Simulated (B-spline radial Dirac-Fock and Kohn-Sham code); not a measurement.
Am⁴⁺: input and output of one calculation

ΔSCF core binding energies without Breit or QED terms, calculated with a radial B-spline solver. Keys: rel is the Hamiltonian (dirac, or spin-free x2c and nr, where L3 and M5 stand for the whole 2p and 3d shells), method is hf or an exchange,correlation pair (spin-unpolarised, also for the hole states), nuc the nuclear model, radius_factor scales its radius, rmax is the box in bohr, h the logarithmic mesh step, order the B-spline order, points the quadrature points per cell, c_factor scales the speed of light, and damp, ndamp, maxit and tol steer the iteration. The run stops when the commutator error falls below 10·tol·max(1, Z/10), or the numerical noise floor, and the energy has settled to about 1e-8 Ha; the virial ratio is −V/T.

Input (task.json):

```json
{"items": [{"Z": 95, "q": 4, "cfg": [[1, 0, 2], [2, 0, 2], [2, 1, 6], [3, 0, 2], [3, 1, 6], [3, 2, 10], [4, 0, 2], [4, 1, 6], [4, 2, 10], [4, 3, 14], [5, 0, 2], [5, 1, 6], [5, 2, 10], [5, 3, 5], [6, 0, 2], [6, 1, 6]], "A": 243, "rrms": 5.9048, "do": "settings", "holes": ["K", "L3", "M5"],
  "settings": [{"rel": "dirac", "method": "hf", "nuc": "fermi", "radius_factor": 1.0, "rmax": 45.0, "h": 0.3, "order": 8, "points": 10, "c_factor": 0.8, "maxit": 60, "damp": 0.5, "ndamp": 3, "tol": 1e-08}]}]}
```

Command: `python xray2_run.py task.json out`

Ground-state iterations:

```
iter   energy (Ha)        error
   1   -33152.47965200  9.44e+00
   2   -33171.13267911  5.29e-01
   3   -33173.12885837  2.20e-01
   4   -33173.41333614  9.14e-02
   5   -33173.44677143  2.21e-02
   6   -33173.45182602  4.76e-03
   7   -33173.45208821  1.82e-03
   8   -33173.45215508  1.78e-04
   9   -33173.45215545  1.82e-05
  10   -33173.45215545  2.10e-07
```

The ground state converged in 10 iterations, with total energy -33173.45216 Ha, virial ratio 1.63261 and highest orbital energy -45.58 eV. ΔSCF binding energies: K (1s) 143306.3 eV, L3 (2p3/2) 18656.2 eV, M5 (3d5/2) 3861.5 eV.
